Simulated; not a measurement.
Consider the formal exchange of groups at the Si–N bond: `C[Si](N)(N)N` + SiH₄ → `C[Si](N)(N)[SiH3]` + NH₃.

Gas-phase electronic energies from the program, PBE0-D4/def2-TZVP geometries. CBS: MP2 limit from def2 TZ/QZ plus the TZ coupled-cluster correction, frozen cores. This one scheme is used for every species. DFT in def2-TZVPP. One conformer a species, not always the lowest.

CCSD(T)/CBS gives +76.9 kJ/mol.

Another level gave +81.5 kJ/mol. Which?
A. r2SCAN/def2-TZVPP
B. HF/def2-TZVPP
C. PBE0/def2-TZVPP
D. B2PLYP/def2-TZVPP

D. B2PLYP 81.5, r2SCAN 73.3, PBE0 65.8, HF/def2-TZVPP 96.9 kJ/mol.

Largest T1 diagnostic among the species: 0.011.

In def2-TZVPP, CCSD(T) changes the Hartree–Fock value by −18.1 kJ/mol (the triples alone add −2.9 kJ/mol) and MP2 changes it by −12.4 kJ/mol. The D4 term adds −3.2 kJ/mol with B3LYP and −2.2 kJ/mol with PBE0; it sums over pairs of atoms, weighted by their polarisabilities, and B3LYP, whose exchange is more repulsive, gets the larger term.

B3LYP here is the variant with VWN-RPA as its local correlation; programs differ in this.

CCSD(T)/CBS has its own doubt, a few kJ/mol and more with outer-core shells, so smaller differences from it don't rank the levels.

Wall-clock times of runs on species here: PBE0-D4/def2-TZVP relaxation (4 runs), 2 to 28 s each. They ran on 2 to 4 threads of AMD EPYC 7R13 or Intel Xeon at 2.8 GHz (where recorded), plus one NVIDIA H100 GPU for one of the runs. Some shared hosts and GPUs; development build.
